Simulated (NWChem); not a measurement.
System: GaNH4F2; SMILES of its parts N.[F][GaH][F]

NWChem printed, in part:

```
             Northwest Computational Chemistry Package (NWChem) 7.3.0
             --------------------------------------------------------

 C1  symmetry detected

                             Geometry "geometry" -> ""
                             -------------------------

 Output coordinates in angstroms (scale by  1.889725989 to convert to a.u.)

  No.       Tag          Charge          X              Y              Z
 ---- ---------------- ---------- -------------- -------------- --------------
    1 Ga                  31.0000    -0.24825378    -0.00062634     0.35405774
    2 H                    1.0000    -0.41639424    -0.00111202     1.90925540
    3 F                    9.0000    -0.60881772     1.46764306    -0.58364381
    4 F                    9.0000    -0.60276128    -1.47012025    -0.58381167
    5 N                    7.0000     1.80681645     0.00405606    -0.19598985
    6 H                    1.0000     2.50235147     0.00497954     0.54830541
    7 H                    1.0000     1.93149133     0.83400084    -0.77656981
    8 H                    1.0000     1.93491435    -0.82454958    -0.77775276

 Effective nuclear repulsion energy (a.u.)     312.8560504044

                                 NWChem DFT Module
                                 -----------------

 Summary of "ao basis" -> "ao basis" (spherical)
 ------------------------------------------------------------------------------
       Tag                 Description            Shells   Functions and Types
 ---------------- ------------------------------  ------  ---------------------
 Ga                       aug-pcseg-1               14       36   6s5p3d
 H                        aug-pcseg-1                5        9   3s2p
 F                        aug-pcseg-1                9       23   4s3p2d
 N                        aug-pcseg-1                9       23   4s3p2d

            General Information
            -------------------
          SCF calculation type: DFT
          Wavefunction type:  closed shell.
          No. of atoms     :     8
          No. of electrons :    60
           Alpha electrons :    30
            Beta electrons :    30
          Charge           :     0
          Spin multiplicity:     1
          Use of symmetry is: off; symmetry adaption is: off
          Maximum number of iterations: 150
          AO basis - number of functions:   141
                     number of shells:    61
          Convergence on energy requested:  1.00D-06
          Convergence on density requested:  1.00D-05
          Convergence on gradient requested:  5.00D-04

              XC Information
              --------------
                         B3LYP Method XC Potential
                     Hartree-Fock (Exact) Exchange  0.200
                        Slater Exchange Functional  0.800 local
                    Becke 1988 Exchange Functional  0.720 non-local
              Lee-Yang-Parr Correlation Functional  0.810
                  VWN I RPA Correlation Functional  0.190 local

             Grid Information
             ----------------
          Grid used for XC integration:  medium
          Radial quadrature: Mura-Knowles
          Angular quadrature: Lebedev.
          Tag              B.-S. Rad. Rad. Pts. Rad. Cut. Ang. Pts.
          ---              ---------- --------- --------- ---------
          Ga                  1.30      112          15.0       590
          H                   0.35       45          16.0       434
          F                   0.50       49          13.0       434
          N                   0.65       49          13.0       434
          Grid pruning is: on
          Number of quadrature shells:   439
          Spatial weights used:  Erf1

      Superposition of Atomic Density Guess
      -------------------------------------

 Sum of atomic energies:       -2177.94196480

      Non-variational initial energy
      ------------------------------

 Total energy =   -2178.642710
 1-e energy   =   -3661.428883
 2-e energy   =    1169.930123
 HOMO         =      -0.405951
 LUMO         =      -0.009186

     ---------------------------------------------
      Total Density - Mulliken Population Analysis
     ---------------------------------------------

    Atom       Charge   Shell Charges
 -----------   ------   -------------------------------------------------------
    1 Ga  31    29.06   2.00  2.00  2.00  0.59  0.12 -0.03  6.00  5.98  0.37  0.02  0.01 10.04 -0.06  0.03
    2 H    1     1.07   0.66  0.38  0.00  0.00  0.02
    3 F    9     9.93   2.00  0.97  1.01 -0.02  3.66  2.22  0.09  0.00  0.01
    4 F    9     9.93   2.00  0.97  1.01 -0.02  3.66  2.22  0.09  0.00  0.01
    5 N    7     8.17   2.00  0.84  0.64  0.30  2.52  1.76  0.12  0.01 -0.00
    6 H    1     0.63   0.61 -0.03 -0.00  0.03  0.02
    7 H    1     0.61   0.61 -0.06 -0.01  0.03  0.04
    8 H    1     0.61   0.61 -0.06 -0.01  0.03  0.04

   convergence    iter        energy       DeltaE   RMS-Dens  Diis-err
 ---------------- ----- ----------------- --------- --------- ---------
 d= 0,ls=0.0,diis     1  -2181.5034665833 -2.49D+03  1.57D-02  1.16D+00
 d= 0,ls=0.0,diis     2  -2181.2668051878  2.37D-01  7.77D-03  4.29D+00
 d= 0,ls=0.0,diis     3  -2181.6302866153 -3.63D-01  1.12D-03  1.16D-02
 d= 0,ls=0.0,diis     4  -2181.6309958706 -7.09D-04  3.71D-04  2.70D-03
 d= 0,ls=0.0,diis     5  -2181.6312396709 -2.44D-04  1.00D-04  4.99D-04
  Resetting Diis
 d= 0,ls=0.0,diis     6  -2181.6312917246 -5.21D-05  3.11D-05  4.56D-06
 d= 0,ls=0.0,diis     7  -2181.6312922891 -5.64D-07  7.02D-06  1.42D-07

         Total DFT energy =    -2181.631292289089
      One electron energy =    -3665.024029809625
           Coulomb energy =     1275.069642191681
    Exchange-Corr. energy =     -104.532955075515
 Nuclear repulsion energy =      312.856050404370

 Numeric. integr. density =       60.000009812477

                       DFT Final Molecular Orbital Analysis
                       ------------------------------------

 Vector   28  Occ=2.000000D+00  E=-3.586812D-01
              MO Center= -1.8D-01,  5.7D-03, -4.8D-01, r^2= 3.2D+00
   Bfn.  Coefficient  Atom+Function         Bfn.  Coefficient  Atom+Function
  ----- ------------  ---------------      ----- ------------  ---------------
    50      0.401290  3 F  px                73      0.398283  4 F  px
    53      0.276238  3 F  px                76      0.274154  4 F  px
    96      0.246337  5 N  px                99      0.197719  5 N  px
    75      0.152002  4 F  pz                52      0.150243  3 F  pz
    26      0.124024  1 Ga d  2              94     -0.122431  5 N  s

 Vector   29  Occ=2.000000D+00  E=-3.554889D-01
              MO Center= -5.9D-01,  1.2D-03, -5.5D-01, r^2= 2.7D+00
   Bfn.  Coefficient  Atom+Function         Bfn.  Coefficient  Atom+Function
  ----- ------------  ---------------      ----- ------------  ---------------
    51      0.381523  3 F  py                74      0.380900  4 F  py
    52      0.276712  3 F  pz                75     -0.276096  4 F  pz
    54      0.267186  3 F  py                77      0.266800  4 F  py
    55      0.180445  3 F  pz                78     -0.180007  4 F  pz
    50      0.095359  3 F  px                73     -0.095806  4 F  px

 Vector   30  Occ=2.000000D+00  E=-3.254279D-01
              MO Center= -3.1D-01, -5.0D-04,  7.2D-01, r^2= 3.2D+00
   Bfn.  Coefficient  Atom+Function         Bfn.  Coefficient  Atom+Function
  ----- ------------  ---------------      ----- ------------  ---------------
    37      0.362222  2 H  s                 52     -0.288346  3 F  pz
    75     -0.288237  4 F  pz                 5      0.256016  1 Ga s
    55     -0.197047  3 F  pz                78     -0.196979  4 F  pz
     4      0.191841  1 Ga s                 15      0.176742  1 Ga pz
    38      0.152208  2 H  s                 96      0.147897  5 N  px

 Vector   31  Occ=0.000000D+00  E=-4.746000D-02
              MO Center=  2.7D+00,  5.8D-03, -1.1D-01, r^2= 7.6D+00
   Bfn.  Coefficient  Atom+Function         Bfn.  Coefficient  Atom+Function
  ----- ------------  ---------------      ----- ------------  ---------------
    95      1.120024  5 N  s                117     -0.659998  6 H  s
    94      0.548141  5 N  s                  5     -0.507767  1 Ga s
   116     -0.413548  6 H  s                125     -0.358630  7 H  s
   134     -0.358685  8 H  s                 16     -0.288619  1 Ga px
   126     -0.233147  7 H  s                135     -0.233112  8 H  s

 Vector   32  Occ=0.000000D+00  E=-6.876225D-03
              MO Center=  5.4D-01,  9.6D-04,  5.7D-01, r^2= 1.4D+01
   Bfn.  Coefficient  Atom+Function         Bfn.  Coefficient  Atom+Function
  ----- ------------  ---------------      ----- ------------  ---------------
   117      1.107635  6 H  s                126     -0.806432  7 H  s
   135     -0.806839  8 H  s                  5     -0.790565  1 Ga s
   104     -0.534869  5 N  pz                 6      0.495805  1 Ga s
    19      0.374548  1 Ga px                21      0.347246  1 Ga pz
    95      0.272744  5 N  s                  4     -0.255688  1 Ga s

 Vector   33  Occ=0.000000D+00  E= 3.053718D-03
              MO Center=  1.1D+00,  2.9D-03,  1.9D-01, r^2= 1.8D+01
   Bfn.  Coefficient  Atom+Function         Bfn.  Coefficient  Atom+Function
  ----- ------------  ---------------      ----- ------------  ---------------
   126      1.193832  7 H  s                135     -1.192820  8 H  s
    20      0.550298  1 Ga py               103     -0.284812  5 N  py
   125      0.237460  7 H  s                134     -0.237218  8 H  s
    49      0.160286  3 F  s                 72     -0.160194  4 F  s
   100     -0.145452  5 N  py                17     -0.135071  1 Ga py

     ---------------------------------------------
      Total Density - Mulliken Population Analysis
     ---------------------------------------------

[...]
```

Level: B3LYP/aug-pcseg-1. The geometry was optimised at B3LYP/6-31G* (spherical d).

Write an input that gives this output.

Several could match; the one computed here: the input that was run:
```
start job
memory heap 200 mb stack 900 mb global 1100 mb
geometry units angstroms noautoz
  Ga    -0.291010    -0.028028     0.290629
  H     -0.572993    -0.329261     1.799488
  F     -0.643962     1.581209    -0.380852
  F     -0.512428    -1.301460    -0.931677
  N      1.796892     0.138830    -0.081811
  H      2.435079     0.017532     0.702886
  H      1.928398     1.067278    -0.484447
  H      2.002741    -0.559961    -0.796487
end
basis spherical
  Ga library aug-pcseg-1
  H library aug-pcseg-1
  F library aug-pcseg-1
  N library aug-pcseg-1
end
dft
  xc b3lyp
  iterations 150
  mulliken
end
task dft energy
```
